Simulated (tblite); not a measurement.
C6H13OP.
Atom-mapped SMILES: `[CH3:1][C:2]([CH3:3])=[P:4][CH2:5][CH2:6][CH2:7][OH:8]` (hydrogens: H9, H10, H11 on C1; H12, H13, H14 on C3; H15, H16 on C5; H17, H18 on C6; H19, H20 on C7; H21 on O8)

Computed with GFN2-xTB (tblite), gas phase: L-BFGS steps from a force-field or distance-geometry start until the largest atomic force falls under 0.01 eV/Å.

Step 47: E = -707.9113 eV
```
atom  x, y, z in Å  |  force x, y, z in eV/Å
C1     -2.7808    0.2150    1.3304   -0.035   0.025   0.024
C2     -1.6621   -0.0620    0.3597    0.026   0.036   0.026
C3     -1.8753    0.4491   -1.0360    0.000   0.004  -0.014
P4     -0.3237   -0.8806    0.9812    0.091   0.018  -0.079
C5      0.8197   -1.0584   -0.5082   -0.125  -0.047  -0.015
C6      1.9154    0.0040   -0.5719   -0.101  -0.028  -0.081
C7      2.7964   -0.0341    0.6697   -0.008  -0.002   0.019
O8      2.0786    0.2604    1.8395   -0.106   0.050   0.034
H9     -2.3948    0.5324    2.2982   -0.001  -0.079   0.009
H10    -3.3860   -0.6795    1.4966    0.033   0.046  -0.044
H11    -3.4380    0.9971    0.9534   -0.003   0.005   0.034
H12    -1.1493    1.2234   -1.2879    0.019  -0.001  -0.010
H13    -2.8706    0.8809   -1.1275    0.025  -0.002  -0.026
H14    -1.7873   -0.3363   -1.7878    0.029  -0.046   0.052
H15     1.2819   -2.0480   -0.4263    0.014   0.058   0.033
H16     0.2306   -1.0448   -1.4265    0.024   0.005  -0.001
H17     1.4619    0.9948   -0.6635   -0.012   0.037   0.004
H18     2.5426   -0.1610   -1.4506   -0.010  -0.019  -0.039
H19     3.1809   -1.0457    0.8080    0.073  -0.008   0.048
H20     3.6396    0.6606    0.5557    0.057  -0.001  -0.022
H21     1.7114    1.1497    1.7574    0.010  -0.052   0.048
```

Step 48: E = -707.9148 eV
```
atom  x, y, z in Å  |  force x, y, z in eV/Å
C1     -2.7739    0.2190    1.3272   -0.068   0.028   0.068
C2     -1.6579   -0.0674    0.3582    0.012   0.024   0.021
C3     -1.8727    0.4447   -1.0358   -0.004   0.022  -0.044
P4     -0.3245   -0.8941    0.9794    0.095   0.021  -0.060
C5      0.8243   -1.0703   -0.5066   -0.167  -0.033   0.012
C6      1.9072    0.0057   -0.5677   -0.118  -0.045  -0.133
C7      2.7937   -0.0247    0.6686   -0.018  -0.006   0.011
O8      2.0797    0.2620    1.8420   -0.109   0.050   0.056
H9     -2.3815    0.4954    2.3047   -0.014  -0.074   0.023
H10    -3.4133   -0.6569    1.4676    0.058   0.048  -0.061
H11    -3.4036    1.0335    0.9697    0.025  -0.008   0.036
H12    -1.1399    1.2105   -1.2913    0.043   0.011  -0.021
H13    -2.8622    0.8909   -1.1211    0.018  -0.014  -0.027
H14    -1.7993   -0.3400   -1.7897    0.033  -0.056   0.054
H15     1.2961   -2.0563   -0.4167   -0.015   0.110  -0.006
H16     0.2311   -1.0598   -1.4238    0.074  -0.026   0.020
H17     1.4435    0.9917   -0.6621   -0.019   0.032   0.028
H18     2.5349   -0.1515   -1.4458    0.015  -0.030  -0.088
H19     3.1868   -1.0338    0.8011    0.080  -0.005   0.066
H20     3.6311    0.6759    0.5463    0.051   0.008   0.004
H21     1.6912    1.1423    1.7594    0.028  -0.056   0.039
```

Problem. Estimate the geometry and energy of step 49. (The exact step hangs on the optimiser's Hessian estimate; all steps are aligned on step 48, rigid shifts and turns removed.)

Solution. E = -707.9195 eV, largest force 0.183 eV/Å
```
atom  x, y, z in Å  |  force x, y, z in eV/Å
C1     -2.7653    0.2246    1.3242   -0.071   0.027   0.112
C2     -1.6514   -0.0715    0.3568   -0.021   0.009   0.018
C3     -1.8680    0.4397   -1.0365    0.003   0.037  -0.058
P4     -0.3237   -0.9088    0.9767    0.050   0.033  -0.007
C5      0.8270   -1.0847   -0.5048   -0.156   0.011   0.038
C6      1.8944    0.0076   -0.5643   -0.087  -0.049  -0.153
C7      2.7884   -0.0128    0.6671   -0.032  -0.016  -0.009
O8      2.0790    0.2637    1.8461   -0.073   0.020   0.048
H9     -2.3656    0.4468    2.3126   -0.048  -0.066   0.025
H10    -3.4440   -0.6274    1.4296    0.086   0.050  -0.075
H11    -3.3609    1.0767    0.9934    0.066  -0.026   0.041
H12    -1.1269    1.1949   -1.2969    0.064   0.018  -0.037
H13    -2.8503    0.9024   -1.1158    0.008  -0.028  -0.026
H14    -1.8113   -0.3473   -1.7891    0.035  -0.057   0.049
H15     1.3132   -2.0641   -0.4034   -0.056   0.151  -0.059
H16     0.2310   -1.0777   -1.4209    0.114  -0.073   0.024
H17     1.4207    0.9888   -0.6625   -0.029   0.012   0.056
H18     2.5249   -0.1410   -1.4407    0.028  -0.042  -0.135
H19     3.1930   -1.0188    0.7929    0.072   0.010   0.083
H20     3.6210    0.6934    0.5334    0.005   0.013   0.047
H21     1.6657    1.1324    1.7656    0.041  -0.034   0.020
```

The energy changes by -0.0046 eV. The first-order estimate −F·Δx gives -0.0064 eV and the mean of the old and new forces, exact on a quadratic surface, -0.0045 eV. The step makes an angle of 83° with the force vector and moves no atom by more than 0.065 Å.

The cost below is that of the whole relaxation. On an Arm Neoverse V1 with one thread, shared host with 32 logical CPUs at a one-minute load of 8.9, this took 0.82 s of wall time.
